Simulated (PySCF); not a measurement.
A species of formula C7H7FO has this rotational fingerprint, computed with B3LYP/def2-SVPD in PySCF (dipole) on a GFN2-xTB geometry, gas phase:

* Rotational constants: A = 3748, B = 1218, C = 1168 MHz
* Dipole components: |μa| = 0.44 D, |μb| = 1.09 D, |μc| = 0.99 D
* Inertial defect: -117.00 u·Å²
* κ: -0.96

Question: Which structure is it? (One computed conformer of each.)
A. `[F:1][CH2:2][O:3][c:4]1[cH:5][cH:6][cH:7][cH:8][cH:9]1` with F1–C2–O3–C4 -74°, C2–O3–C4–C5 13° (PhOCH2F)
B. `[F:1][CH2:2][C:3]1=[CH:4][C@@H:5]2[CH:6]=[CH:7][C@H:8]1[O:9]2` with F1–C2–C3–C4 6°

Answer: B. It is FCC1=C[C@@H]2C=C[C@H]1O2, a near-prolate asymmetric top, point group C1. The candidates at the same level (rigid rotor, commonest isotopes):

```tsv
SMILES	A (MHz)	B (MHz)	C (MHz)	μa (D)	μb (D)	μc (D)	Δ (u·Å²)	point group	rotor
FCOc1ccccc1	4117	1067	878.6	0.59	0.11	1.43	-21.35	C1	asymmetric top
FCC1=C[C@@H]2C=C[C@H]1O2	3748	1218	1168	0.44	1.09	0.99	-117.00	C1	near-prolate asymmetric top
```

`FCOc1ccccc1` has C 25 % too low. No structure here is proved a minimum.

Time and hardware: of two timed runs behind this (TDDFT B3LYP/def2-SVPD; inputs of 16 atoms), the shorter took 41 s of wall time and the longer 43 s, on one thread (processor not recorded).
